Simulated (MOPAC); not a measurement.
Input for MOPAC: PM6 on BFH4O (SMILES BF.O), a point of a bond scan (R = 3.241 Å).

```
PM6 1SCF PRECISE CHARGE=0 THREADS=1
BFH4O

B     -0.69712148 1     0.24214872 1     0.15347662 1
H     -1.33523810 1     0.64444632 1     3.30590693 1
H     -1.54976694 1    -0.17853158 1    -0.57952617 1
F      0.15679436 1     1.16836710 1    -0.40105240 1
O      0.34632678 1    -1.19622151 1     0.24625223 1
H      1.12413546 1    -0.97129229 1     0.77640151 1
H      0.66293638 1    -1.39759941 1    -0.64584812 1
```

Program output:

```
*******************************************************************************
 **                                                                           **
 **                              MOPAC v23.2.5                                **
 **                                                                           **
 *******************************************************************************
 ** MOPAC's Digital Object Identifier: https://doi.org/10.5281/zenodo.6511958 **
 **                                                                           **
 ** Please cite the open-source release paper for use of this MOPAC version:  **
 ** J. E. Moussa and J. J. P. Stewart (2026)                                  **
 ** MOPAC: An open-source semiempirical molecular orbital program             **
 ** J. Open Source Softw., 11(119), 8025, https://doi.org/10.21105/joss.08025 **
 *******************************************************************************

                              PM6 CALCULATION RESULTS

 *******************************************************************************
 *  PM6        - The PM6 Hamiltonian to be used
 *
 *
 *
 *                 CHARGE ON SYSTEM = 0
 *
 *
 *
 *  PRECISE    - TIGHTER CRITERIA TO BE USED
 *  1SCF       - DO 1 SCF AND THEN STOP
 *  THREADS=1  - MULTI-THREADING NOT USED
 *  T=         - A TIME OF 172800.0 SECONDS REQUESTED
 *  DUMP=N     - RESTART FILE WRITTEN EVERY 7200.0 SECONDS REQUESTED
 *******************************************************************************
PM6 1SCF PRECISE CHARGE=0 THREADS=1
 BFH4O

   ATOM   CHEMICAL          X               Y               Z
  NUMBER   SYMBOL      (ANGSTROMS)     (ANGSTROMS)     (ANGSTROMS)

     1       B         -0.69712148  *   0.24214872  *   0.15347662  *
     2       H         -1.33523810  *   0.64444632  *   3.30590693  *
     3       H         -1.54976694  *  -0.17853158  *  -0.57952617  *
     4       F          0.15679436  *   1.16836710  *  -0.40105240  *
     5       O          0.34632678  *  -1.19622151  *   0.24625223  *
     6       H          1.12413546  *  -0.97129229  *   0.77640151  *
     7       H          0.66293638  *  -1.39759941  *  -0.64584812  *



          CARTESIAN COORDINATES

    NO.       ATOM           X           Y           Z

     1         B         -0.6971      0.2421      0.1535
     2         H         -1.3352      0.6444      3.3059
     3         H         -1.5498     -0.1785     -0.5795
     4         F          0.1568      1.1684     -0.4011
     5         O          0.3463     -1.1962      0.2463
     6         H          1.1241     -0.9713      0.7764
     7         H          0.6629     -1.3976     -0.6458

 General Reference for PM6:
 "Optimization of Parameters for Semiempirical Methods V: Modification of NDDO Approximations
 and Application to 70 Elements", J. J. P. Stewart, J. Mol. Mod., 13, 1173-1213 (2007)
 URL: https://link.springer.com/article/10.1007/s00894-007-0233-4

           Empirical Formula: H4 O B F  =     7 atoms



      MOLECULAR POINT GROUP   :   C1


      RHF CALCULATION, NO. OF DOUBLY OCCUPIED LEVELS = 10


 -------------------------------------------------------------------------------
 PM6 1SCF PRECISE CHARGE=0 THREADS=1
 BFH4O



     1SCF WAS SPECIFIED, SO BFGS WAS NOT USED
     SCF FIELD WAS ACHIEVED


                              PM6 CALCULATION
                                                       MOPAC v23.2.5 Linux




          FINAL HEAT OF FORMATION =         18.37338 KCAL/MOL =      76.87423 KJ/MOL


          COSMO AREA              =         97.85 SQUARE ANGSTROMS
          COSMO VOLUME            =         74.45 CUBIC ANGSTROMS

          IONIZATION POTENTIAL    =          6.027229 EV
          HOMO LUMO ENERGIES (EV) =         -6.027 -1.222
          NO. OF FILLED LEVELS    =         10
          MOLECULAR WEIGHT        =         49.8394         POINT GROUP:  C1

          MOLECULAR DIMENSIONS (Angstroms)

            Atom       Atom       Distance
            H     7    H     2     4.87637
            H     6    H     3     3.08361
            F     4    O     5     2.18016


          SCF CALCULATIONS        =          1





   ATOM   CHEMICAL          X               Y               Z
  NUMBER   SYMBOL      (ANGSTROMS)     (ANGSTROMS)     (ANGSTROMS)

     1       B         -0.69712148  *   0.24214872  *   0.15347662  *
     2       H         -1.33523810  *   0.64444632  *   3.30590693  *
     3       H         -1.54976694  *  -0.17853158  *  -0.57952617  *
     4       F          0.15679436  *   1.16836710  *  -0.40105240  *
     5       O          0.34632678  *  -1.19622151  *   0.24625223  *
     6       H          1.12413546  *  -0.97129229  *   0.77640151  *
     7       H          0.66293638  *  -1.39759941  *  -0.64584812  *

                             CARTESIAN COORDINATES

   1    B       -0.697121480     0.242148720     0.153476620
   2    H       -1.335238100     0.644446320     3.305906930
   3    H       -1.549766940    -0.178531580    -0.579526170
   4    F        0.156794360     1.168367100    -0.401052400
   5    O        0.346326780    -1.196221510     0.246252230
   6    H        1.124135460    -0.971292290     0.776401510
   7    H        0.662936380    -1.397599410    -0.645848120


           Empirical Formula: H4 O B F  =     7 atoms



      MOLECULAR POINT GROUP   :   C1


                  EIGENVALUES
 -39.73794 -32.33259 -20.43733 -18.24302 -16.40658 -15.48012 -15.19014 -13.77690
 -12.22917  -6.02723  -1.22218   1.22122   2.95727   3.82263   4.42622   5.57661


              NET ATOMIC CHARGES AND DIPOLE CONTRIBUTIONS

  ATOM NO.   TYPE          CHARGE      No. of ELECS.   s-Pop       p-Pop
    1          B           0.070573        2.9294     1.29449     1.63493
    2          H          -0.019678        1.0197     1.01968
    3          H           0.031811        0.9682     0.96819
    4          F          -0.329057        7.3291     1.95467     5.37438
    5          O          -0.407170        6.4072     1.74492     4.66225
    6          H           0.330552        0.6694     0.66945
    7          H           0.322969        0.6770     0.67703
 DIPOLE           X         Y         Z       TOTAL
 POINT-CHG.     1.541    -3.223     0.034     3.573
 HYBRID         0.909     0.187    -0.610     1.110
 SUM            2.450    -3.037    -0.575     3.944


          ATOMIC ORBITAL ELECTRON POPULATIONS

     Atom    s        px        py        pz
    1  B   1.29449   0.55829   0.39859   0.67806
    2  H   1.01968
    3  H   0.96819
    4  F   1.95467   1.77257   1.72973   1.87208
    5  O   1.74492   1.48057   1.78522   1.39646
    6  H   0.66945
    7  H   0.67703

 **********************
 *                    *
 * JOB ENDED NORMALLY *
 *                    *
 **********************




 == MOPAC DONE ==
```

The run finished.

Cost: around 0.03 core-seconds (rough).
